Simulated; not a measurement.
Trial structure: [TiH2Cl]+, start shape: trigonal planar.

```xyz
4

Ti     0.0858     0.1487     0.0000
H      1.9333     0.1487     0.0000
H     -0.8379     1.7487     0.0000
Cl    -1.1813    -2.0461     0.0000
```
Charge +1, spin multiplicity 1.

Calculation: PBE/def2-TZVP, restricted.

After 6 energy evaluations the energy has fallen by 29.4 kcal/mol and the intended bonds are there, in a shape that is trigonal planar. The end point (C2v): first-order saddle, 514i cm⁻¹. The lowest imaginary mode moves mainly H2, H3. The symmetry of the start probably held the run here.
Pushed off the saddle, the structure relaxes by a further 10.1 kcal/mol and now the bonds are those of the previous point, in a shape that is pyramidal, angles summing to 296° (now against before: sorted bond angles differing by up to 23°). The end point (Cs): minimum.

Final distances Ti1–H2 1.665 Å, Ti1–H3 1.665 Å, Ti1–Cl4 2.086 Å; angles at Ti1 95, 95, 106°.

Bonds are judged by distance (1.2 times the sum of covalent radii, 1.32 for bridging hydrogen, 1.5 where pieces are held stiffly; atoms across a flat four-ring of two O, N, S or halogen bridges, and doubly bridged s-block atoms, are not joined).
